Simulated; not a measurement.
`N[SiH](S)Cl` + CH₃OH → `CO[SiH](S)Cl` + NH₃  (ligand exchange at the Si–N bond)

Program: an electronic-structure code. Geometries: PBE0-D4/def2-TZVP. ΔE: electronic, gas phase. CCSD(T)/CBS adds triple-zeta CCSD(T) − MP2 to the extrapolated MP2 energy (def2 sets, frozen cores). This one scheme is used for every species. DFT in def2-TZVPP. HSE06 is defined as in plane-wave codes. Each species was taken in one conformer, which may not be the lowest.

`N[SiH](S)Cl`:

```xyz
8

N     1.020    0.842    0.516
Si   -0.201    0.072   -0.371
S     0.113   -2.008   -0.081
Cl   -2.146    0.502    0.189
H     1.294    1.787    0.301
H     1.196    0.604    1.478
H    -0.098    0.531   -1.770
H    -1.178   -2.331   -0.262
```

CH₃OH:

```xyz
6

C    -0.260    0.188    0.155
O     1.031   -0.071   -0.346
H    -0.248    1.200    0.560
H    -0.540   -0.499    0.964
H    -1.029    0.142   -0.626
H     1.045   -0.960   -0.707
```

`CO[SiH](S)Cl`:

```xyz
10

C    -1.438    0.602   -0.322
O    -0.336    0.627    0.565
Si    1.151    0.089    0.186
S     1.161   -1.936   -0.453
Cl    2.247    0.360    1.884
H    -1.621   -0.408   -0.699
H    -1.276    1.273   -1.172
H    -2.315    0.941    0.229
H     1.764    0.848   -0.925
H     0.662   -2.397    0.708
```

NH₃:

```xyz
4

N     0.262   -0.099    0.032
H     0.010    0.543    0.773
H     0.152    0.399   -0.843
H    -0.423   -0.844    0.038
```

Q: Is it downhill or uphill in electronic energy at CCSD(T)/CBS, and by how much? (Estimate.)

A: The calculation gave: Downhill: ΔE = -0.42 eV.

Q: What do these levels give: PBE-D4, revPBE-D4, HSE06-D4, BHLYP, HF/def2-SVP, CCSD/CBS(def2)? (Best estimate.)

A: Computed: PBE-D4 -0.37, revPBE-D4 -0.37, HSE06-D4 -0.37, BHLYP -0.40, HF/def2-SVP -0.34, CCSD/CBS(def2) -0.41 eV.

Largest T1 diagnostic among the species: 0.011.

The D4 term adds −0.03 eV with B3LYP and −0.02 eV with PBE0; it sums over pairs of atoms, weighted by their polarisabilities, and B3LYP, whose exchange is more repulsive, gets the larger term. Leaving LDA and LC-ωPBE aside and taking each functional with its dispersion term where it has one, the values, not all of them listed here, spread over 0.08 eV, from B97M-V to HSE06-D4.

B3LYP here is the variant with VWN-RPA as its local correlation; programs differ in this.

Wall times of runs on species here (4 to 10 atoms): CCSD(T)/def2-SVP single point (4 runs), 0.51 to 8 s each on 2 threads; PBE-D4/def2-TZVPP single point (4 runs), 1.1 to 6 s each on 2 threads; PBE0-D4/def2-TZVPP single point (4 runs), 0.46 to 6.5 s each on 2 threads; B97M-V/def2-TZVPP single point (4 runs), 1.2 to 15 s each on 2 threads; CCSD(T)/def2-TZVPP single point (4 runs), 1.6 to 84 s each on 2 threads, plus one NVIDIA H100 GPU for one of the runs; PBE0-D4/def2-TZVP vibrational analysis (4 runs), 7.5 s to 2.1 min each on 2 threads, plus one NVIDIA H100 GPU for one of the runs. They ran on AMD EPYC 7R13 or Arm Neoverse V2 (where recorded). Some hosts and some GPUs were shared, and the program was a development build.
